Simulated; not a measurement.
Reactions of CHFOSe, SMILES `OC(F)=[Se]`.

Computed with an electronic-structure code on PBE0-D4/def2-TZVP structures; ΔE is electronic, products minus reactants. CCSD(T)/CBS adds triple-zeta CCSD(T) − MP2 to the extrapolated MP2 energy (def2 sets, frozen cores). This one scheme is used for every species, atoms too. Open shells (•) are unrestricted, without spin–orbit coupling. Spin–orbit coupling would lower the free atoms: a little for C, F, O; clearly for Se. For Se outer-core shells are correlated without core-valence functions, so the limit isn't a true one: a few kJ/mol of doubt a bond, and 10 to 20 or more in all where bonds break to atoms. Scalar relativity is left out up to krypton. Each species was taken in one conformer, which may not be the lowest.

Order these by ΔE at CCSD(T)/CBS, lowest first. (An estimate is asked.)
A. `OC(F)=[Se]` + silanol → `OC(=[Se])O[SiH3]` + H–F
B. `OC(F)=[Se]` → C• + F• + H• + O• + Se•
C. `OC(F)=[Se]` + NH₃ → `NC(F)=[Se]` + H₂O

A (-51.4 kJ/mol), C (-28.4 kJ/mol), B (+1835.6 kJ/mol).

Largest T1 diagnostic: 0.016, for `OC(F)=[Se]`.

Wall-clock times of runs on species here: PBE0-D4/def2-TZVP vibrational analysis (6 runs), 0.8 to 86 s each. They ran on 2 threads of AMD EPYC 7R13 or Arm Neoverse V1 (where recorded). Some shared hosts; development build.
